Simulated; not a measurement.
CH$_{8}$BP, singlet, geometry from GFN2-xTB.

Here is a job for the program.
Input:
```yaml
crystal:
  periodic: [false, false, false]
  atoms:
    - {symbol: B, position_ang: [0.33562163, 0.76223504, 0.62488669]}
    - {symbol: H, position_ang: [0.32024178, 0.51452914, 1.79281542]}
    - {symbol: H, position_ang: [1.34429758, 1.30172736, 0.28258106]}
    - {symbol: C, position_ang: [-1.03064035, 1.44780974, 0.05580593]}
    - {symbol: H, position_ang: [-1.16737155, 2.43983945, 0.48017956]}
    - {symbol: H, position_ang: [-1.92424460, 0.87364186, 0.30593895]}
    - {symbol: H, position_ang: [-1.01933875, 1.56924876, -1.02857808]}
    - {symbol: P, position_ang: [0.38908675, -0.96377437, -0.23852915]}
    - {symbol: H, position_ang: [0.38979479, -1.01585077, -1.62269883]}
    - {symbol: H, position_ang: [-0.67344857, -1.83317272, -0.05467231]}
    - {symbol: H, position_ang: [1.39950199, -1.89138121, -0.03689745]}
basis:
  gaussian:
    orbitals: pcseg-0.json
magnetization: {spin_polarized: false}
correlation: {method: mp2}
```
The basis file holds pcseg-0 in the JSON format of the Basis Set Exchange.

Problem. Estimate the number of basis functions that the program with MP2/pcseg-0 returns for this input.

Solution. 47

Problem. Estimate the MP2 correlation energy that MP2/pcseg-0 returns for this input.

Solution. -0.2297 Eh

Problem. Give the total energy at the level MP2/pcseg-0.

Solution. -407.4731 Eh
